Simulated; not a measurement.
One change: `C[CH](C)[Ge][F]` becomes `BOC(C)C`.

PBE0-D4/def2-TZVP geometries, multiplicity 1. Each molecule was computed in one conformer, which needn't be the lowest.

Scalar relativity is left out up to krypton.

```json
{"property": "HOMO–LUMO gap (PBE/def2-TZVPP) / eV", "`C[CH](C)[Ge][F]`": "2.16"}
{"property": "LUMO energy (PBE/def2-TZVPP) / eV", "`C[CH](C)[Ge][F]`": "-3.17"}
{"property": "HOMO energy (B3LYP/def2-TZVPP) / eV", "`C[CH](C)[Ge][F]`": "-6.26"}
{"property": "HOMO–LUMO gap (PBE0/def2-TZVPP) / eV", "`C[CH](C)[Ge][F]`": "4.06"}
{"property": "LUMO energy (PBE0/def2-TZVPP) / eV", "`C[CH](C)[Ge][F]`": "-2.36"}
{"property": "size of the dipole moment (B3LYP/def2-TZVPP) / D", "`C[CH](C)[Ge][F]`": "2.10"}
```

Question: What does the change do to each property? (Best estimate.)

Answer: the program gave:
| property | `BOC(C)C` | shift |
| --- | --- | --- |
| HOMO–LUMO gap (PBE/def2-TZVPP) / eV | 5.73 | 3.57 |
| LUMO energy (PBE/def2-TZVPP) / eV | -1.27 | 1.90 |
| HOMO energy (B3LYP/def2-TZVPP) / eV | -8.28 | -2.02 |
| HOMO–LUMO gap (PBE0/def2-TZVPP) / eV | 8.19 | 4.13 |
| LUMO energy (PBE0/def2-TZVPP) / eV | -0.28 | 2.08 |
| size of the dipole moment (B3LYP/def2-TZVPP) / D | 1.83 | -0.27 |

With PBE0 the HOMO falls by 2.05 eV and the LUMO rises by 2.08 eV, so the gap widens by about 4.13 eV. PBE moves the HOMO by -1.67 eV and ωB97M-V by -2.32 eV. The zero-point energy changes by 67.5 kJ/mol with +6 modes. Dipoles are sizes alone; their direction can turn.

B3LYP here is the variant with VWN-RPA as its local correlation; programs differ in this.

Positive LUMOs are unbound, so they and the gaps depend on the basis.

Wall-clock times of runs on species here (12 to 14 atoms): PBE0-D4/def2-TZVPP single point (2 runs), 2.9 to 3.3 s each; B97M-V/def2-TZVPP single point (2 runs), 8 to 8.5 s each; wB97M-V/def2-TZVPP single point (2 runs), 11 s each; PBE0-D4/def2-TZVP relaxation (2 runs), 18 to 45 s each; PBE0-D4/def2-TZVP vibrational analysis (2 runs), 2.8 to 3.3 min each. They ran on 4 threads of Intel Xeon Platinum 8488C (where recorded). Some hosts were shared, so the times are rough. The program was a development build.
